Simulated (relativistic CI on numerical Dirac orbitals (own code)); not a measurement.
# Calculated levels, No XCVI

Computed by Dirac-Coulomb-Breit CI, orbitals from a KLI potential per configuration, a model potential for QED, unscaled Slater integrals (own radial code, finite nucleus).

Configurations in the expansion (outside the closed core 1s2): 2s2 2p3, 2s 2p4, 2p5, 2s2 2p2 3s, 2s2 2p2 3p, 2s2 2p2 3d, 2p4 3s, 2p4 3p, 2p4 3d, 2s 2p3 3s, 2s 2p3 3p, 2s 2p3 3d, 2s2 2p2 4s, 2s2 2p2 4p, 2s2 2p2 4d, 2s2 2p2 4f. Levels of other configurations are missing.

The lowest level is 2s2 2p3 2P°_3/2, with 50 % of that term; Hund's rules for 2s2 2p3 give 4S° with J = 3/2, of which the calculation keeps J, while another term leads.

| No. | Configuration | Term | J | E (eV) | % | Next component (%) | Lifetime (s) |
| --- | --- | --- | --- | --- | --- | --- | --- |
| 1 | 2s2 2p3 | 2P° | 3/2 | 0.0 | 50 | 28 2D° |  |
| 2 | 2s2 2p3 | 4S° | 3/2 | 6680.5 | 56 | 44 2D° | 4.09e-13 |
| 3 | 2s2 2p3 | 2D° | 5/2 | 6697.8 | 100 |  | 2.15e-12 |
| 4 | 2s2 2p3 | 2P° | 1/2 | 6793.4 | 100 |  | 7.67e-13 |
| 5 | 2s 2p4(3P) | 4P | 5/2 | 7276.3 | 68 | 32 2D | 1.06e-14 |
| 6 | 2s 2p4(1S) | 2S | 1/2 | 7450.3 | 66 | 23 4P | 3.19e-15 |
| 7 | 2s 2p4(3P) | 2P | 3/2 | 7452.4 | 54 | 34 2D | 1.65e-15 |
| 8 | 2s2 2p3 | 2P° | 3/2 | 13510.3 | 50 | 28 2D° | 1.43e-13 |
| 9 | 2s 2p4(3P) | 4P | 3/2 | 14016.7 | 87 | 9 2D | 3.30e-15 |
| 10 | 2s 2p4(1D) | 2D | 5/2 | 14058.0 | 68 | 32 4P | 3.34e-15 |
| 11 | 2s 2p4(3P) | 2P | 1/2 | 14184.0 | 66 | 34 4P | 1.38e-15 |
| 12 | 2s 2p4(1D) | 2D | 3/2 | 14184.2 | 58 | 42 2P | 1.40e-15 |
| 13 | 2p5 | 2P° | 3/2 | 14842.8 | 99 |  | 1.11e-15 |
| 14 | 2p2(3P) 3s | 4P | 1/2 | 16270.8 | 45 | 33 2S | 7.65e-16 |
| 15 | 2p2(1S) 3p | 2P° | 1/2 | 16450.7 | 48 | 37 4D° | 5.07e-14 |
| 16 | 2p2(1S) 3p | 2P° | 3/2 | 18437.8 | 36 | 19 4D° | 1.70e-14 |
| 17 | 2p2(1S) 3d | 2D | 3/2 | 18564.3 | 44 | 31 4F | 1.00e-15 |
| 18 | 2p2(1S) 3d | 2D | 5/2 | 19006.1 | 38 | 18 4D | 1.77e-16 |
| 19 | 2s 2p4(3P) | 4P | 1/2 | 20928.2 | 43 | 34 2S | 1.62e-15 |
| 20 | 2p5 | 2P° | 1/2 | 21588.1 | 100 |  | 8.27e-16 |
| 21 | 2p2(3P) 3s | 4P | 3/2 | 22991.5 | 88 | 9 2P | 1.30e-15 |
| 22 | 2p2(1D) 3s | 2D | 5/2 | 23006.1 | 66 | 34 4P | 1.15e-15 |
| 23 | 2p2(3P) 3s | 2P | 1/2 | 23007.2 | 67 | 33 4P | 5.75e-16 |
| 24 | 2p2(1D) 3s | 2D | 3/2 | 23019.2 | 64 | 35 2P | 6.03e-16 |
| 25 | 2p2(3P) 3p | 4P° | 1/2 | 23165.2 | 50 | 28 4D° | 7.18e-14 |
| 26 | 2p2(3P) 3p | 4D° | 3/2 | 23169.3 | 53 | 24 2D° | 6.44e-14 |
| 27 | 2p2(1D) 3p | 2F° | 5/2 | 23177.4 | 51 | 30 2D° | 5.61e-14 |
| 28 | 2p2(1D) 3p | 2P° | 3/2 | 23269.4 | 43 | 24 2D° | 3.29e-14 |
| 29 | 2s 2p3(2P°)<3P°> 3s | 4P° | 5/2 | 23527.8 | 50 | 23 6S° | 1.51e-15 |
| 30 | 2s 2p3(2P°)<3P°> 3s | 2P° | 3/2 | 23578.8 | 35 | 23 4S° | 6.43e-16 |
| 31 | 2s 2p3(2P°)<1P°> 3s | 2P° | 1/2 | 23684.8 | 44 | 29 4D° | 5.10e-16 |
| 32 | 2s 2p3(2P°)<1P°> 3s | 2P° | 3/2 | 23705.8 | 41 | 22 4S° | 9.71e-16 |
| 33 | 2s 2p3(2P°)<3P°> 3p | 2D | 5/2 | 23719.2 | 27 | 21 4P | 4.28e-16 |
| 34 | 2s 2p3(2P°)<3P°> 3p | 4P | 3/2 | 23723.5 | 30 | 19 6P | 1.08e-15 |
| 35 | 2s 2p3(2P°)<1P°> 3p | 2P | 1/2 | 23862.1 | 37 | 29 4P | 3.44e-16 |
| 36 | 2s 2p3(2P°)<1P°> 3p | 2D | 3/2 | 23863.7 | 36 | 20 4F | 5.38e-16 |
| 37 | 2p2(3P) 4s | 4P | 1/2 | 24055.6 | 45 | 33 2S | 1.33e-15 |
| 38 | 2p2(1S) 4p | 2P° | 1/2 | 24127.8 | 48 | 37 4D° | 1.99e-15 |
| 39 | 2p2(1S) 4p | 2P° | 3/2 | 24944.6 | 36 | 19 4D° | 5.62e-15 |
| 40 | 2p2(1S) 4d | 2D | 3/2 | 24992.7 | 44 | 31 4F | 1.23e-15 |
| 41 | 2p2(3P) 3p | 4D° | 5/2 | 25142.1 | 50 | 36 4P° | 1.64e-14 |
| 42 | 2p2(1D) 3p | 2P° | 1/2 | 25146.7 | 38 | 29 4P° | 1.59e-14 |
| 43 | 2p2(3P) 3p | 2D° | 3/2 | 25150.6 | 52 | 31 2P° | 1.54e-14 |
| 44 | 2p2(1D) 3p | 2F° | 7/2 | 25152.4 | 66 | 34 4D° | 1.49e-14 |
| 45 | 2p2(1S) 4d | 2D | 5/2 | 25179.8 | 37 | 17 4D | 5.54e-16 |

Energies count from the lowest computed level; ° marks odd parity; lifetimes are radiative, by E1, M1, E2, M2 decay to levels of this space only. Percentages are summed over parent terms; the parents shown are those of the largest component, closed shells are left out there, and <> holds an intermediate term.

The mean weight of the leading LS term, summed over parents, in these 45 levels is 55 %, and that of the leading jj configuration (from the same eigenvectors) 100 %, so jj coupling describes them better and the LS labels are nominal.

At this charge energies of transitions that change n are usually good to better than 1 %, and those within a shell (Δn = 0) to a few per cent.

LS names give the leading component of a level, which can be under half, so a name can repeat, a term be missing and a line seem to break the LS rules.

Timing: the calculation behind this took 1.2 s of wall time on one thread (processor not recorded).
